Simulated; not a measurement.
Species: the iron ion Fe6+. Configuration: [Ar] 3d2 (the NIST ground configuration).

Calculated with a radial shooting solver on a logarithmic mesh with Libxc functionals: scalar-relativistic Kohn-Sham, PBE, spin-polarised, spherical densities, point nucleus; open shells are filled with parallel spins first.

Energy parts (hartree):
part                       energy
total                 -1262.04803
kinetic                1277.49746
electron-nucleus      -2933.60520
Hartree                 446.23340
exchange-correlation    -52.17370

Orbitals (lengths in bohr, moments of r in powers of bohr; <r^-3> diverges for s and p1/2; r(max) is where P^2 peaks):
orbital,occ.,eigenvalue (hartree),r(max),<r^-3>,<r^2>
1s up,1,-261.4334,0.03827,-,0.004597
1s down,1,-261.4337,0.03827,-,0.004597
2s up,1,-34.48776,0.2225,-,0.08409
2s down,1,-34.43222,0.2223,-,0.08388
2p up,3,-30.01817,0.1800,479.9,0.06818
2p down,3,-29.97607,0.1798,481.1,0.06796
3s up,1,-7.43963,0.6857,-,0.6810
3s down,1,-7.32508,0.6866,-,0.6852
3p up,3,-6.14643,0.6902,69.89,0.7308
3p down,3,-6.03379,0.6915,69.05,0.7373
3d up,2,-4.10664,0.6383,7.682,0.8052
3d down,0,-3.99271,0.6420,7.582,0.8222
4s up,0,-2.67624,1.707,-,3.680
4s down,0,-2.62932,1.714,-,3.716
4p up,0,-2.29896,1.832,14.73,4.268
4p down,0,-2.25397,1.839,14.54,4.322

The highest occupied level is 3d up at -111.75 eV. The density falls to 0.001 e/bohr^3 at r = 2.18 bohr. Summed over all electrons, <r^2> = 7.967 bohr^2, which gives a Langevin (diamagnetic) susceptibility term of -6.31 x 10^-6 cm^3/mol. Spin moment in Bohr magnetons: 2. For comparison, the ionisation energy in NIST's Atomic Spectra Database is 124.97 eV (measured). In exact Kohn-Sham theory the highest level is minus the ionisation energy, but local and semilocal functionals leave it too shallow, through self-interaction and a potential that decays too fast; potentials with the right tail come closer.

Timing: the calculation behind this needed 0.13 s of wall time on one thread (processor not recorded).
